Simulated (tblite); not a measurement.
Parent: `[CH:1]#[C:2]/[C:3]([F:4])=[CH:5]\[CH2:6][CH3:7]` with C3–C5–C6–C7 116°, C6H7F.

The geometries are computed with GFN2-xTB (gas phase). One conformer each, not checked by frequencies here.

```csv
coordinate of the parent,value
C1≡C2,1.201 Å
C2–C3,1.413 Å
C3–F4,1.360 Å
C3=C5,1.330 Å
C5–C6,1.491 Å
C6–C7,1.529 Å
C1–C2–C3,176.9°
C2–C3–F4,114.0°
C2–C3–C5,126.4°
F4–C3–C5,119.5°
C3–C5–C6,124.2°
C5–C6–C7,111.0°
```

Problem. How does the shared frame change in `[CH:1]#[C:2]/[C:3]([F:4])=[CH:5]/[C@H:6]([CH3:7])[C:8](=[CH2:9])[CH3:10]` with C3–C5–C6–C7 -121°, C5–C6–C8–C9 103°, C9H11F? Atoms pair as C1 = C1, C2 = C2, C3 = C3, F4 = F4, C5 = C5, C6 = C6, C7 = C7 (parent first).

Solution. 
```csv
parent,relative,value in the relative,change
C1≡C2,C1≡C2,1.201 Å,0.000
C2–C3,C2–C3,1.414 Å,+0.001
C3–F4,C3–F4,1.359 Å,-0.001
C3=C5,C3=C5,1.331 Å,+0.001
C5–C6,C5–C6,1.500 Å,+0.009
C6–C7,C6–C7,1.530 Å,+0.001
C1–C2–C3,C1–C2–C3,177.4°,+0.5
C2–C3–F4,C2–C3–F4,114.1°,+0.1
C2–C3–C5,C2–C3–C5,125.1°,-1.3
F4–C3–C5,F4–C3–C5,120.8°,+1.3
C3–C5–C6,C3–C5–C6,125.1°,+0.9
C5–C6–C7,C5–C6–C7,109.5°,-1.5
```

Of the parent's bonds, C5–C6 changes most (+0.009 Å). Bonds of the relative outside the shared frame: C6–C8 1.517, C8=C9 1.322, C8–C10 1.499 Å. Point group C1 → C1.

Problem. How does the shared frame change in `[CH:1]#[C:2]/[C:3]([F:4])=[CH:5]/[C@H:6]([CH3:7])[CH:8]([CH3:9])[CH3:10]` with C3–C5–C6–C7 -130°, C5–C6–C8–C9 59°, C9H13F? Atoms pair as C1 = C1, C2 = C2, C3 = C3, F4 = F4, C5 = C5, C6 = C6, C7 = C7 (parent first).

Solution. 
| parent | relative | value in the relative | change |
| --- | --- | --- | --- |
| C1≡C2 | C1≡C2 | 1.201 Å | 0.000 |
| C2–C3 | C2–C3 | 1.413 Å | 0.000 |
| C3–F4 | C3–F4 | 1.359 Å | -0.001 |
| C3=C5 | C3=C5 | 1.331 Å | +0.001 |
| C5–C6 | C5–C6 | 1.495 Å | +0.004 |
| C6–C7 | C6–C7 | 1.530 Å | +0.001 |
| C1–C2–C3 | C1–C2–C3 | 177.8° | +0.9 |
| C2–C3–F4 | C2–C3–F4 | 114.2° | +0.2 |
| C2–C3–C5 | C2–C3–C5 | 124.9° | -1.5 |
| F4–C3–C5 | F4–C3–C5 | 120.9° | +1.4 |
| C3–C5–C6 | C3–C5–C6 | 124.7° | +0.5 |
| C5–C6–C7 | C5–C6–C7 | 109.7° | -1.3 |

Of the parent's bonds, C5–C6 changes most (+0.004 Å). Bonds of the relative outside the shared frame: C6–C8 1.548, C8–C9 1.527, C8–C10 1.528 Å. Point group C1 → C1.

Problem. How does the shared frame change in `[CH:1]#[C:2]/[C:3]([F:4])=[CH:5]/[C@H:6]([CH3:7])[CH2:8][CH:9]=[CH2:10]` with C3–C5–C6–C7 -124°, C5–C6–C8–C9 -60°, C6–C8–C9–C10 119°, C9H11F? Atoms pair as C1 = C1, C2 = C2, C3 = C3, F4 = F4, C5 = C5, C6 = C6, C7 = C7 (parent first).

Solution. 
```csv
parent,relative,value in the relative,change
C1≡C2,C1≡C2,1.201 Å,0.000
C2–C3,C2–C3,1.413 Å,0.000
C3–F4,C3–F4,1.359 Å,-0.001
C3=C5,C3=C5,1.331 Å,+0.001
C5–C6,C5–C6,1.496 Å,+0.005
C6–C7,C6–C7,1.529 Å,0.000
C1–C2–C3,C1–C2–C3,177.5°,+0.6
C2–C3–F4,C2–C3–F4,114.2°,+0.2
C2–C3–C5,C2–C3–C5,125.1°,-1.3
F4–C3–C5,F4–C3–C5,120.7°,+1.2
C3–C5–C6,C3–C5–C6,124.8°,+0.6
C5–C6–C7,C5–C6–C7,110.1°,-0.9
```

Of the parent's bonds, C5–C6 changes most (+0.005 Å). Bonds of the relative outside the shared frame: C6–C8 1.541, C8–C9 1.495, C9=C10 1.319 Å. Point group C1 → C1.

Cost: 4 timed runs behind this (GFN2-xTB geometry optimisation; inputs of 14 to 23 atoms) needed 0.17 to 1.2 s of wall time each, on one thread of Arm Neoverse N1 or Arm Neoverse V2. The hosts were shared, so the times are rough.
